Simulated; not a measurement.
A set of 12 reactions (ligand exchange), with CCSD(T)/CBS values in kJ/mol:

```
                                                                                  reaction      ΔE
                         `[SiH3]OC1[SiH2]S1` + `N=C(F)F` → `FC(F)=N[SiH3]` + `OC1[SiH2]S1`    31.1
                                        `[CH3][GeH2][CH3]` + H₂S → `[CH3][GeH2][SH]` + CH₄   -65.9
                                               `O[SiH2]OCS` + `NBO` → `OBN[SiH2]O` + `OCS`    67.9
                          `C[SiH2][AlH][O][SiH3]` + HBr → `[SiH3][O][AlH][Br]` + `C[SiH3]`  -170.8
                                                      `CB(C)N` + H₂Te → `CB(N)[TeH]` + CH₄   -58.7
`F[SiH]1CB1[SiH3]` + `[CH3][Al]([OH])[SiH3]` → `[CH3][Al]([SiH3])[O][SiH3]` + `F[SiH]1BC1`   -89.5
  `[BH2][Al]([SiH3])[O][SiH3]` + `C=C([SiH3])S` → `BSC(=C)[SiH3]` + `[SiH3][O][AlH][SiH3]`  -138.0
                                           `Cl[SiH2]CI` + `N=C=O` → `O=C=N[SiH2]Cl` + `CI`   -91.2
                                    `[NH2][In]([F])[SH]` + H–F → `[NH2][In]([F])[F]` + H₂S    43.9
                                                         `O=CCBCl` + H₂S → `SBCl` + `CC=O`   -75.4
                                  `N[SiH2][GeH2][NH2]` + HCl → `[NH2][GeH2][SiH2]Cl` + NH₃   -52.6
                        `B[NH][Al]([F])[SH]` + `O[SiH3]` → `[F][Al]([SH])[O][SiH3]` + `BN`   -88.8
```

Computed with an electronic-structure code on PBE0-D4/def2-TZVP structures; ΔE is electronic, products minus reactants. CCSD(T)/CBS is the MP2 limit (def2-TZVPP, def2-QZVPP) plus CCSD(T) − MP2 in def2-TZVPP, frozen cores. This one scheme is used for every species. DFT in def2-TZVPP. B3LYP here is the variant with VWN-RPA as its local correlation; programs differ in this. Elements past krypton have def2 core potentials. For Br, Ge, I, In, Te outer-core shells are correlated without core-valence functions, which leaves a few kJ/mol of doubt a bond. Scalar relativity is left out up to krypton. Each species was taken in one conformer, which may not be the lowest. Close contacts that the SMILES don't draw, and that count in the energies: H···Al 2.02 Å in `B[NH][Al]([F])[SH]`.

Question: Give the mean, mean absolute and largest difference (level minus CCSD(T)/CBS, kJ/mol) for: PBE-D4, r2SCAN-D4, ωB97X-V, ωB97M-V, PBE0, B3LYP, HF/def2-TZVPP, MP2/def2-TZVPP, SCS-MP2/def2-TZVPP, CCSD(T)/def2-TZVPP, SCS-MP2/def2-QZVPP, HF/CBS(def2), MP2/CBS(def2), CCSD/CBS(def2). (An estimate is asked.)

Answer: The calculation gave: 
```json
{"level": "PBE-D4", "mean": "3.6", "mean absolute": "7.3", "largest": "24.7"}
{"level": "r2SCAN-D4", "mean": "-0.8", "mean absolute": "3.8", "largest": "-6.2"}
{"level": "ωB97X-V", "mean": "-0.2", "mean absolute": "3.3", "largest": "-11.2"}
{"level": "ωB97M-V", "mean": "-0.4", "mean absolute": "2.7", "largest": "9.5"}
{"level": "PBE0", "mean": "1.2", "mean absolute": "4.8", "largest": "13.7"}
{"level": "B3LYP", "mean": "-2.7", "mean absolute": "6.0", "largest": "-12.3"}
{"level": "HF/def2-TZVPP", "mean": "-9.0", "mean absolute": "14.2", "largest": "-34.5"}
{"level": "MP2/def2-TZVPP", "mean": "-1.9", "mean absolute": "3.5", "largest": "-8.6"}
{"level": "SCS-MP2/def2-TZVPP", "mean": "-2.6", "mean absolute": "3.5", "largest": "-7.9"}
{"level": "CCSD(T)/def2-TZVPP", "mean": "1.2", "mean absolute": "2.1", "largest": "5.2"}
{"level": "SCS-MP2/def2-QZVPP", "mean": "-3.4", "mean absolute": "3.7", "largest": "-9.5"}
{"level": "HF/CBS(def2)", "mean": "-9.5", "mean absolute": "14.8", "largest": "-37.6"}
{"level": "MP2/CBS(def2)", "mean": "-3.1", "mean absolute": "4.6", "largest": "-11.7"}
{"level": "CCSD/CBS(def2)", "mean": "-0.7", "mean absolute": "2.4", "largest": "-5.7"}
```

The largest T1 diagnostic in the set is 0.018, for `N=C=O` (customary mark 0.02).

CCSD(T)/CBS is a level of theory with its own doubt, and the functionals carry their triple-zeta basis error, so these figures describe this set and don't rank the functionals.

Wall times of runs on species here (2 to 14 atoms): PBE-D4/def2-TZVPP single point (45 runs), 0.2 to 4 s each on 2 to 4 threads; r2SCAN-D4/def2-TZVPP single point (45 runs), 0.45 to 8 s each on 2 to 4 threads; wB97X-V/def2-TZVPP single point (45 runs), 0.4 to 13 s each on 2 to 4 threads; CCSD(T)/def2-QZVPP single point (16 runs), 0.75 s to 5.5 min each on 2 to 4 threads, plus one NVIDIA H100 GPU for 5 of the runs; PBE0-D4/def2-TZVP relaxation (45 runs), 0.6 s to 3.7 min each on 2 to 4 threads; CCSD(T)/def2-TZVPP single point (45 runs), 0.25 s to 8.2 min each on 2 to 4 threads, plus one NVIDIA H100 GPU for 4 of the runs. They ran on various AMD EPYC, Arm Neoverse and Intel Xeon processors (where recorded). Some hosts and some GPUs were shared with other jobs. The program was a development build.
